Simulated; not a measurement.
Correlation energies from several functionals, in hartree. Species: As3+ [Ar] 3d10 4s2; Sb [Kr] 4d10 5s2 5p3; Yb [Xe] 4f14 6s2; Gd36+ [Ar] 3d10; Hs+ [Rn] 5f14 6d5 7s2. Method: non-relativistic Kohn-Sham, exchange-only LDA, spin-polarised, spherical densities, point nucleus; computed with a radial shooting solver on a logarithmic mesh with Libxc functionals. Every spin shell is full or empty, so the densities are truly spherical. Functionals are evaluated on that one density, not self-consistently.

\begin{tabular}{lrrrrr}
functional & As3+ & Sb & Yb & Gd36+ & Hs+ \\ \hline
PW92 & -2.8153 & -4.8305 & -7.1067 & -3.4627 & -11.616 \\
VWN5 & -2.8285 & -4.8520 & -7.1363 & -3.4750 & -11.661 \\
Wigner & -1.6099 & -2.6476 & -3.7642 & -1.5567 & -5.7265 \\
PBE & -1.4748 & -2.6985 & -4.1235 & -1.6344 & -7.0189 \\
PBEsol & -1.6907 & -3.0552 & -4.6322 & -1.8781 & -7.8069 \\
LYP & -1.4963 & -2.5528 & -3.7346 & -1.5502 & -5.9381 \\
P86 & -1.6793 & -3.0616 & -4.6498 & -2.0789 & -7.8533 \\
PW91 & -1.6068 & -2.9155 & -4.4314 & -1.8447 & -7.5046 \\
AM05 & -2.5974 & -4.5022 & -6.6734 & -3.2209 & -11.019 \\
OP (B88) & -1.4454 & -2.4732 & -3.6456 & -1.5613 & -5.8497 \\
TPSS & -1.4789 & -2.6986 & -4.1241 & -1.6379 & -7.0127 \\
revTPSS & -1.5003 & -2.7322 & -4.1643 & -1.6496 & -7.0619 \\
SCAN & -1.4887 & -2.6993 & -4.1959 & -1.6167 & -7.0921 \\
r2SCAN & -1.4994 & -2.7161 & -4.2147 & -1.6250 & -7.0929 \\
B95 & -1.7965 & -3.2801 & -5.1126 & -2.2797 & -8.7938 \\
\end{tabular}

Cost: 5 timed runs behind this took 0.2 to 0.5 s of wall time each (median 0.33 s), on one thread (processor not recorded).
